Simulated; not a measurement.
A set of 12 reactions (atomization), with CCSD(T)/CBS values in kJ/mol:

```json
{"reaction": "`C1[SiH2][GaH][S]1` → C• + Ga• + 5 H• + S• + Si•", "ΔE": "2720.2"}
{"reaction": "`S[SiH]1CCO1` → 2 C• + 6 H• + O• + S• + Si•", "ΔE": "4143.1"}
{"reaction": "`ClC1O[SiH2]O1` → C• + Cl• + 3 H• + 2 O• + Si•", "ΔE": "3002.4"}
{"reaction": "`[SiH3][O][GaH]`• → Ga• + 4 H• + O• + Si•", "ΔE": "2030.3"}
{"reaction": "`O[SiH2][SiH2]CCl` → C• + Cl• + 7 H• + O• + 2 Si•", "ΔE": "3983.7"}
{"reaction": "`NCB[TeH]` → B• + C• + 6 H• + N• + Te•", "ΔE": "3351.5"}
{"reaction": "`[AlH2][SiH]1C[SiH2]N1` → Al• + C• + 8 H• + N• + 2 Si•", "ΔE": "4251.0"}
{"reaction": "`C[Si](C)(F)C#N` → 3 C• + F• + 6 H• + N• + Si•", "ΔE": "5041.5"}
{"reaction": "`ClC1=NCO1` → 2 C• + Cl• + 2 H• + N• + O•", "ΔE": "2776.7"}
{"reaction": "`[F][In]([F])[Cl]` → Cl• + 2 F• + In•", "ΔE": "1166.6"}
{"reaction": "`N[SiH](O)O` → 5 H• + N• + 2 O• + Si•", "ΔE": "3395.8"}
{"reaction": "`C1CSC[SiH2]1` → 3 C• + 8 H• + S• + Si•", "ΔE": "4823.1"}
```

Gas-phase electronic energies from the program, PBE0-D4/def2-TZVP geometries. CBS: MP2 limit from def2 TZ/QZ plus the TZ coupled-cluster correction, frozen cores. Small cases extrapolate CCSD(T) itself. DFT in def2-TZVPP. B3LYP here is the variant with VWN-RPA as its local correlation; programs differ in this. Open shells (•) are unrestricted, without spin–orbit coupling. Spin–orbit coupling would lower the free atoms: a little for Al, B, C, Cl, F, O, S, Si; clearly for Ga; strongly for In, Te. Elements past krypton have def2 core potentials. For Ga, In, Te outer-core shells are correlated without core-valence functions, so the limit isn't a true one: a few kJ/mol of doubt a bond, and 10 to 20 or more in all where bonds break to atoms. Scalar relativity is left out up to krypton. One conformer a species, not always the lowest. Close contacts that the SMILES don't draw, and that count in the energies: H···Ga 1.84 Å in `C1[SiH2][GaH][S]1`.

Problem. Give the mean, mean absolute and largest difference (level minus CCSD(T)/CBS, kJ/mol) for: PBE-D4, r2SCAN-D4, B3LYP-D4, ωB97M-V, B2PLYP, PBE, r2SCAN, B3LYP, MP2/def2-TZVPP, SCS-MP2/def2-TZVPP, CCSD(T)/def2-TZVPP, SCS-MP2/def2-QZVPP, HF/CBS(def2), MP2/CBS(def2). (Best estimate.)

Solution. The calculation gave: 
| level | mean | mean absolute | largest |
| --- | --- | --- | --- |
| PBE-D4 | 51.9 | 55.6 | 184.8 |
| r2SCAN-D4 | 2.5 | 12.9 | -33.3 |
| B3LYP-D4 | -19.3 | 21.7 | -60.2 |
| ωB97M-V | 5.9 | 12.1 | 31.5 |
| B2PLYP | -51.2 | 51.2 | -72.9 |
| PBE | 30.2 | 45.3 | 170.7 |
| r2SCAN | -2.7 | 13.0 | -36.8 |
| B3LYP | -54.7 | 54.7 | -80.8 |
| MP2/def2-TZVPP | -36.9 | 44.7 | -103.6 |
| SCS-MP2/def2-TZVPP | -53.8 | 53.8 | -81.9 |
| CCSD(T)/def2-TZVPP | -98.1 | 98.1 | -130.2 |
| SCS-MP2/def2-QZVPP | 11.9 | 16.4 | 42.0 |
| HF/CBS(def2) | -965.8 | 965.8 | -1333.5 |
| MP2/CBS(def2) | 61.2 | 61.2 | 121.5 |

The largest T1 diagnostic in the set is 0.018, for Al• (customary mark 0.045).

CCSD(T)/CBS is a level of theory with its own doubt, and the functionals carry their triple-zeta basis error, so these figures describe this set and don't rank the functionals.

Wall-clock times of runs on species here (4 to 13 atoms): PBE-D4/def2-TZVPP single point (12 runs), 1.6 to 7 s each on 2 to 4 threads; B3LYP-D4/def2-TZVPP single point (12 runs), 2.5 to 9 s each on 2 to 4 threads; B97M-V/def2-TZVPP single point (8 runs), 4.3 to 14 s each on 2 to 4 threads; CCSD(T)/def2-QZVPP single point, 16 s on one NVIDIA H100 GPU, with 2 threads; PBE0-D4/def2-TZVP relaxation (12 runs), 12 to 91 s each on 2 to 4 threads; PBE0-D4/def2-TZVP vibrational analysis (8 runs), 45 s to 4.2 min each on 2 to 4 threads. They ran on various AMD EPYC, Arm Neoverse and Intel Xeon processors (where recorded). Some hosts and some GPUs were shared, so the times are rough. The program was a development build.
